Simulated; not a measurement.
Reactions of BH6N3 (`NB(N)N`).

Computed with an electronic-structure code on PBE0-D4/def2-TZVP structures; ΔE is electronic, products minus reactants. CCSD(T)/CBS adds triple-zeta CCSD(T) − MP2 to the extrapolated MP2 energy (def2 sets, frozen cores). Small cases extrapolate CCSD(T) itself. No spin–orbit coupling; open shells (•) take unrestricted orbitals. Spin–orbit coupling would lower the free atoms: a little for B. def2 core potentials past Kr. Bonds to Sn are less sure, by a few kJ/mol each and by 10 to 20 or more in all where they break to atoms, as the def2 sets lack core-valence functions. Each species was taken in one conformer, which may not be the lowest.

(1) Order these by ΔE at CCSD(T)/CBS, lowest first. (Best estimate.)
A. `NB(N)N` + H₂S → `NB(N)S` + NH₃
B. `NB(N)N` + `C[O][SnH3]` → `COB(N)N` + `[NH2][SnH3]`
C. `NB(N)N` + H–F → `NB(N)F` + NH₃
D. `NB(N)N` + H₂ → `NBN` + NH₃
E. `NB(N)N` + HCl → `NB(N)Cl` + NH₃
F. `NB(N)N` + `O[SiH3]` → `NB(N)O[SiH3]` + NH₃
G. `NB(N)N` → B• + 6 H• + 3 N•
H. `NB(N)N` + `CC(C)[CH2][AlH2]` → `N[B](N)[AlH2]` + `CC(C)CN`

Largest T1 diagnostic: 0.014, for B•.

Extrapolated directly: `NB(N)N` → B• + 6 H• + 3 N•.

## Answers

(1) C (-0.68 eV), F (-0.48 eV), E (-0.24 eV), B (-0.14 eV), A (+0.13 eV), D (+0.43 eV), H (+1.66 eV), G (+39.18 eV).

Wall-clock times of runs on species here (2 to 16 atoms): PBE0-D4/def2-TZVP relaxation (18 runs), 0.15 s to 2.6 min each; PBE0-D4/def2-TZVP vibrational analysis (17 runs), 0.15 s to 8.3 min each. They ran on 2 to 4 threads of various AMD EPYC and Arm Neoverse processors (where recorded). Some hosts were shared, and the program was a development build.
